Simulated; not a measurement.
Species: HGeOCl, charge 0, singlet. HGeOCl (SMILES [Ge]([OH])[Cl]).
B3LYP-D3(BJ)/def2-TZVP minimum from the program:
```
O
H 1 0.9654
Ge 1 1.7960 2 113.13
Cl 3 2.2059 1 96.34 2 180.00
```
Charge 0, spin multiplicity 1.

Total energies in hartree. Open shells are spin-unrestricted; no spin-orbit coupling. Cores are frozen in correlated methods (noble-gas shells, and filled d and f shells in the p block). No relativity. Where a partner has so few electrons that a lower coupled-cluster level is exact, that level stands in.

```csv
species,HF/def2-TZVPP,CCSD(T)/def2-TZVPP,HF/def2-QZVPP,CCSD(T)/def2-QZVPP,CCSDT(Q)/def2-TZVPP
1: HGeOCl (SMILES [OH][Ge][Cl]),-2610.43020,-2611.00309,-2610.48900,-2611.10727,-2611.00530
2: Ge (triplet),-2075.32100,-2075.38759,-2075.36298,-2075.43218,-2075.38813
3: Cl (doublet),-459.47685,-459.66464,-459.48954,-459.69535,-459.66548
4: O (triplet),-74.81563,-74.97674,-74.81863,-74.99407,-74.97712
5: H (doublet),-0.49981,-0.49981,-0.49998,-0.49998,-0.49981
```

**Question.** Work out the atomisation energy (electronic, to ground-state atoms) in kJ/mol: take Hartree-Fock from def2-QZVPP, extrapolate the CCSD(T) correlation energy as X^-3 (X = 3, 4), and add CCSDT(Q) - CCSD(T) in def2-TZVPP. 1 hartree = 2625.5 kJ/mol.

**Answer.** 
Species 1: correlation (64·(-0.61827) - 27·(-0.57289))/37 = -0.65139; step -0.00221; E1 = -2610.48900 + (-0.65139) + (-0.00221) = -2611.14260
Species 2: correlation (64·(-0.06920) - 27·(-0.06659))/37 = -0.07110; step -0.00054; E2 = -2075.36298 + (-0.07110) + (-0.00054) = -2075.43462
Species 3: correlation (64·(-0.20581) - 27·(-0.18779))/37 = -0.21896; step -0.00084; E3 = -459.48954 + (-0.21896) + (-0.00084) = -459.70934
Species 4: correlation (64·(-0.17544) - 27·(-0.16111))/37 = -0.18590; step -0.00038; E4 = -74.81863 + (-0.18590) + (-0.00038) = -75.00491
Species 5: correlation (64·(0.00000) - 27·(0.00000))/37 = 0.00000; step +0.00000; E5 = -0.49998 + (0.00000) + (+0.00000) = -0.49998
-1·E1 +1·E2 +1·E3 +1·E4 +1·E5 = 0.49375 hartree = 1296.3 kJ/mol.
